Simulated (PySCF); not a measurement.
Cost of one run: excited-state job, `CC(C)=CC(F)(F)F`.

Method: TDA B97-2/pcSseg-1, vertical, IEF-PCM water (non-equilibrium linear response), core orbitals frozen in the response (PySCF 2.14.0, density-fitted response routines). Geometry: GFN2-xTB. Work: 6 singlets by TDA, polarisability, density fitting. A driver script takes a list of jobs; this job's settings line and coordinates (Å) are shown.

Command:
```bash
OMP_NUM_THREADS=1 python probes_run.py task.json out
```

Input:
```
{"job": {"kind": "uv", "xc": "B97-2", "basis": "pcSseg-1", "solvent": "water", "nstates": 6, "ntriplets": 0, "tda": true}, "charge": 0, "multiplicity": 1}
C     -1.259775    -1.477534    -0.291000
C     -0.372653    -0.301181    -0.040594
C     -1.044579     0.883974     0.571016
C      0.922454    -0.349063    -0.344229
C      1.882649     0.771160    -0.127654
F      3.133048     0.419103    -0.461819
F      1.943390     1.190798     1.153410
F      1.598948     1.874146    -0.854647
H     -0.696896    -2.332022    -0.654564
H     -2.017800    -1.217231    -1.028627
H     -1.775194    -1.754662     0.627018
H     -1.306586     0.654579     1.603584
H     -0.418242     1.769483     0.566222
H     -1.967687     1.103421     0.037840
H      1.374511    -1.226982    -0.777869
```

Hardware: one thread, Arm Neoverse V1, shared host.

Task: How large is the basis?

Result: 171 functions for 64 electrons, with 884 fitting functions; the fitted three-index integrals, 884 × 171 × 172/2 numbers of 8 bytes, come to 99 MiB.

Task: Estimate the wall time.

Result: About 19 s. The SCF took 14 cycles.

Task: At this speed, how long would 5000 such jobs take on 64 cores, one job a core?

Result: 5000/64 gives 79 rounds of 19 s, about 25 min of wall time and 26 core-hours, if the jobs don't slow each other.

The SCF part of the output:
```
coarse grid: 13032 points
cycle   1  E = -493.8699581713  dE =  1.077e+00  |g| = 9.428e-01  |ddm| = 3.381e+00
cycle   2  E = -493.7325759636  dE =  1.374e-01  |g| = 1.363e+00  |ddm| = 1.168e+00
cycle   3  E = -494.0210389453  dE = -2.885e-01  |g| = 9.767e-02  |ddm| = 7.114e-01
cycle   4  E = -494.0227807320  dE = -1.742e-03  |g| = 4.703e-02  |ddm| = 1.010e-01
cycle   5  E = -494.0232537179  dE = -4.730e-04  |g| = 1.437e-02  |ddm| = 3.880e-02
cycle   6  E = -494.0233043825  dE = -5.066e-05  |g| = 2.116e-03  |ddm| = 1.282e-02
cycle   7  E = -494.0233054300  dE = -1.047e-06  |g| = 3.373e-04  |ddm| = 2.042e-03
final grid: 128456 points
cycle   8  E = -494.0755101838  dE = -7.623e-05  |g| = 1.112e-02  |ddm| = 3.850e-02
cycle   9  E = -494.0754982320  dE =  1.195e-05  |g| = 1.431e-02  |ddm| = 1.267e-02
cycle  10  E = -494.0755257387  dE = -2.751e-05  |g| = 9.962e-04  |ddm| = 7.697e-03
cycle  11  E = -494.0755259385  dE = -1.998e-07  |g| = 2.541e-04  |ddm| = 8.820e-04
cycle  12  E = -494.0755259483  dE = -9.785e-09  |g| = 1.556e-04  |ddm| = 2.868e-04
cycle  13  E = -494.0755259543  dE = -5.940e-09  |g| = 8.242e-06  |ddm| = 1.191e-04
cycle  14  E = -494.0755259543  dE = -1.080e-11  |g| = 4.039e-06  |ddm| = 1.006e-05
converged SCF energy = -494.0755259543
```

On the final grid dE counts from the start density on that grid.

Times come from a shared host and carry two figures at best.
